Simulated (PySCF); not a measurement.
The geometry has C5v symmetry (within 0.05 Å) and had no frequency check at the DFT level, so a distortion to lower symmetry isn't ruled out.

Delta-SCF ions had no search for a lower state. 

**SeB11H11 (charge 0, multiplicity 1)**

All values below come from PySCF with ωB97X-D3(BJ)/def2-SVPD // PBE0-D3(BJ)/def2-SVP.

| Quantity | Value |
|---|---|
| HOMO | -11.45 eV |
| dipole moment | 4.36 D |
| LUMO | -0.05 eV |
| HOMO–LUMO gap | 11.40 eV |
| vertical ionisation energy (Delta-SCF) | 11.08 eV |
| vertical electron affinity (Delta-SCF) | 0.37 eV |
| total energy | -72966.24 eV |
| cost | about 50 core-minutes (a rough figure) |

Bonded distances (Å): Se1–B2 2.116, Se1–B5 2.116, Se1–B6 2.116, Se1–B7 2.116, Se1–B12 2.116, B2–B5 1.901, B2–B6 1.901, B2–B10 1.760, B2–B11 1.760, B2–H13 1.198, B3–B4 1.788, B3–B7 1.760, B3–B8 1.780, B3–B9 1.788, B3–B12 1.760, B3–H14 1.200, B4–B6 1.760, B4–B7 1.760, B4–B8 1.780, B4–B11 1.788, B4–H15 1.200, B5–B9 1.760, B5–B10 1.760, B5–B12 1.901, B5–H16 1.198, B6–B7 1.901, B6–B11 1.760, B6–H17 1.198, B7–B12 1.901, B7–H18 1.198, B8–B9 1.780, B8–B10 1.780, B8–B11 1.780, B8–H19 1.200, B9–B10 1.788, B9–B12 1.760, B9–H20 1.200, B10–B11 1.788, B10–H21 1.200, B11–H22 1.200, B12–H23 1.198. Angles (°): B2–Se1–B5 53.4, B2–Se1–B6 53.4, B2–Se1–B7 93.2, B2–Se1–B12 93.2, B5–Se1–B6 93.2, B5–Se1–B7 93.2, B5–Se1–B12 53.4, B6–Se1–B7 53.4, B6–Se1–B12 93.2, B7–Se1–B12 53.4, Se1–B2–B5 63.3, Se1–B2–B6 63.3, Se1–B2–B10 111.7, Se1–B2–B11 111.7, Se1–B2–H13 109.2, B5–B2–B6 108.0, B5–B2–B10 57.3, B5–B2–B11 106.4, B5–B2–H13 120.4, B6–B2–B10 106.4, B6–B2–B11 57.3, B6–B2–H13 120.4, B10–B2–B11 61.0, B10–B2–H13 127.8, B11–B2–H13 127.8, B4–B3–B7 59.5, B4–B3–B8 59.9, B4–B3–B9 108.0, B4–B3–B12 111.5, B4–B3–H14 122.3, B7–B3–B8 109.2, B7–B3–B9 111.5, B7–B3–B12 65.4, B7–B3–H14 117.2, B8–B3–B9 59.9, B8–B3–B12 109.2, B8–B3–H14 124.0, B9–B3–B12 59.5, B9–B3–H14 122.3, B12–B3–H14 117.2, B3–B4–B6 111.5, B3–B4–B7 59.5, B3–B4–B8 59.9, B3–B4–B11 108.0, B3–B4–H15 122.3, B6–B4–B7 65.4, B6–B4–B8 109.2, B6–B4–B11 59.5, B6–B4–H15 117.2, B7–B4–B8 109.2, B7–B4–B11 111.4, B7–B4–H15 117.2, B8–B4–B11 59.9, B8–B4–H15 124.0, B11–B4–H15 122.3, Se1–B5–B2 63.3, Se1–B5–B9 111.7, Se1–B5–B10 111.7, Se1–B5–B12 63.3, Se1–B5–H16 109.2, B2–B5–B9 106.4, B2–B5–B10 57.3, B2–B5–B12 108.0, B2–B5–H16 120.4, B9–B5–B10 61.0, B9–B5–B12 57.3, B9–B5–H16 127.8, B10–B5–B12 106.4, B10–B5–H16 127.8, B12–B5–H16 120.4, Se1–B6–B2 63.3, Se1–B6–B4 111.7, Se1–B6–B7 63.3, Se1–B6–B11 111.7, Se1–B6–H17 109.2, B2–B6–B4 106.4, B2–B6–B7 108.0, B2–B6–B11 57.3, B2–B6–H17 120.4, B4–B6–B7 57.3, B4–B6–B11 61.0, B4–B6–H17 127.8, B7–B6–B11 106.4, B7–B6–H17 120.4, B11–B6–H17 127.8, Se1–B7–B3 111.7, Se1–B7–B4 111.7, Se1–B7–B6 63.3, Se1–B7–B12 63.3, Se1–B7–H18 109.2, B3–B7–B4 61.0, B3–B7–B6 106.4, B3–B7–B12 57.3, B3–B7–H18 127.8, B4–B7–B6 57.3, B4–B7–B12 106.4, B4–B7–H18 127.8, B6–B7–B12 108.0, B6–B7–H18 120.4, B12–B7–H18 120.4, B3–B8–B4 60.3, B3–B8–B9 60.3, B3–B8–B10 108.7, B3–B8–B11 108.7, B3–B8–H19 121.3, B4–B8–B9 108.7, B4–B8–B10 108.7, B4–B8–B11 60.3, B4–B8–H19 121.3, B9–B8–B10 60.3, B9–B8–B11 108.7, B9–B8–H19 121.3, B10–B8–B11 60.3, B10–B8–H19 121.3, B11–B8–H19 121.3, B3–B9–B5 111.5, B3–B9–B8 59.9, B3–B9–B10 108.0, B3–B9–B12 59.5, B3–B9–H20 122.3, B5–B9–B8 109.2, B5–B9–B10 59.5, B5–B9–B12 65.4, B5–B9–H20 117.2, B8–B9–B10 59.9, B8–B9–B12 109.2, B8–B9–H20 124.0, B10–B9–B12 111.4, B10–B9–H20 122.3, B12–B9–H20 117.2, B2–B10–B5 65.4, B2–B10–B8 109.2, B2–B10–B9 111.5, B2–B10–B11 59.5, B2–B10–H21 117.2, B5–B10–B8 109.2, B5–B10–B9 59.5, B5–B10–B11 111.5, B5–B10–H21 117.2, B8–B10–B9 59.9, B8–B10–B11 59.9, B8–B10–H21 124.0, B9–B10–B11 108.0, B9–B10–H21 122.3, B11–B10–H21 122.3, B2–B11–B4 111.5, B2–B11–B6 65.4, B2–B11–B8 109.2, B2–B11–B10 59.5, B2–B11–H22 117.2, B4–B11–B6 59.5, B4–B11–B8 59.9, B4–B11–B10 108.0, B4–B11–H22 122.3, B6–B11–B8 109.2, B6–B11–B10 111.5, B6–B11–H22 117.2, B8–B11–B10 59.9, B8–B11–H22 124.0, B10–B11–H22 122.3, Se1–B12–B3 111.7, Se1–B12–B5 63.3, Se1–B12–B7 63.3, Se1–B12–B9 111.7, Se1–B12–H23 109.2, B3–B12–B5 106.4, B3–B12–B7 57.3, B3–B12–B9 61.0, B3–B12–H23 127.8, B5–B12–B7 108.0, B5–B12–B9 57.3, B5–B12–H23 120.4, B7–B12–B9 106.4, B7–B12–H23 120.4, B9–B12–H23 127.8.
Charge 0, spin multiplicity 1.
